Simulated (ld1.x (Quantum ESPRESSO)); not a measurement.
Which change was made? (Pu, TM)

ld1.x (Quantum ESPRESSO) 7.5 input, shortened:

```
&input
   title='Pu', zed=94., rel=1, dft='PBE', iswitch=3,
   config='[Rn] 5f5.5 6d0.5 7s2 7p0'
 /
 &inputp
   pseudotype=2, tm=.true., lloc=2,
   nlcc=.false.
 /
4
7S  1  0   2.00   0.00  3.50  3.50  0.0
7P  2  1   0.00   0.00  3.75  3.75  0.0
5F  4  3   5.50   0.00  1.35  1.35  0.0
6D  3  2   0.50   0.00  2.90  2.90  0.0
 &test
   configts(1)='5f5.5 6d0.5 7s2 7p0'
 /
```

Cutoffs, loose and tight: the cutoffs (Ry, on a coarse ladder) from which the occupation-weighted sum of valence levels, in a spherical-Bessel basis at the reference potential, stays within 10 and 1 mRy of its value at 400 Ry. They do not see the model core or the augmentation charge, which bear on the density cutoff. Test errors are all-electron minus pseudo excitation energies from the reference, over the configurations 5f6 6d0 7s2 7p0; 5f6 6d0 7s1 7p0; 5f6 6d0 7s0 7p0; 5f6 6d1 7s1 7p0; 5f6 6d0.5 7s1.5 7p0; 5f5 6d1 7s2 7p0; 5f6 6d0 7s1 7p1; variants that change the core or the reference have their own tests. The largest error is taken over the tests solved by every variant that gives reliable tests at all, those not shown here included: 5f6 6d0 7s0 7p0; 5f6 6d0 7s1 7p0; 5f6 6d0 7s1 7p1; 5f6 6d0 7s2 7p0; 5f6 6d0.5 7s1.5 7p0; 5f6 6d1 7s1 7p0.

The base gives: outcome: generated; cutoff, loose: 120 Ry; cutoff, tight: 140 Ry; bound ghosts: s; largest test error (meV): +189.

Task: After one change the result is: outcome: failed: new_paw_hamiltonian: negative rho. Which change was it?
A. local potential the s channel
B. wave 5f (bound): rc 1.35 bohr becomes 5f (bound): rc 1.72 bohr
C. type PAW; waves now 7s (bound): rcut 3.05, rcutus 3.50 bohr; 7s channel at 0.35 Ry: rcut 3.05, rcutus 3.50 bohr; 7p (bound): rcut 3.25, rcutus 3.75 bohr; 7p channel at 1.65 Ry: rcut 3.25, rcutus 3.75 bohr; 6d (bound): rcut 2.50, rcutus 2.90 bohr; 6d channel at 0.9 Ry: rcut 2.50, rcutus 2.90 bohr; 5f (bound): rcut 1.15, rcutus 1.35 bohr; 5f channel at 1.25 Ry: rcut 1.15, rcutus 1.35 bohr; local potential all-electron potential smoothed inside 2.45 bohr (lloc = -1); core correction a·sin(br)/r model core, default radius (ld1.x builds one for every PAW set, though the input has nlcc=.false.); augmentation BESSEL, radius 1.30 bohr
D. core [Xe] 4f14 5d10, valence charge 16; reference 5f6 6s2 6p6 6d0 7s2 7p0; waves now 6s (bound): rc 1.55 bohr; 6p (bound): rc 1.85 bohr; 6d (bound): rc 3.00 bohr; 5f (bound): rc 1.10 bohr; local potential the f channel; core correction Bessel-smoothed model core inside 0.70 bohr

Result: C. The others give: local potential the s channel → outcome: generated; cutoff, loose: 120 Ry; cutoff, tight: 140 Ry; bound ghosts: none; largest test error (meV): -188 | core [Xe] 4f14 5d10, valence charge 16; reference 5f6 6s2 6p6 6d0 7s2 7p0; waves now 6s (bound): rc 1.55 bohr; 6p (bound): rc 1.85 bohr; 6d (bound): rc 3.00 bohr; 5f (bound): rc 1.10 bohr; local potential the f channel; core correction Bessel-smoothed model core inside 0.70 bohr → outcome: failed: run_pseudo: Errors in PS-KS equation | wave 5f (bound): rc 1.35 bohr becomes 5f (bound): rc 1.72 bohr → outcome: generated; cutoff, loose: 100 Ry; cutoff, tight: 110 Ry; bound ghosts: s; largest test error (meV): +197.

Time and hardware: 5 timed runs behind this (2 unconverged or failed) lasted 0.28 to 4 s of wall time each (median 2.6 s), on one thread (processor not recorded).
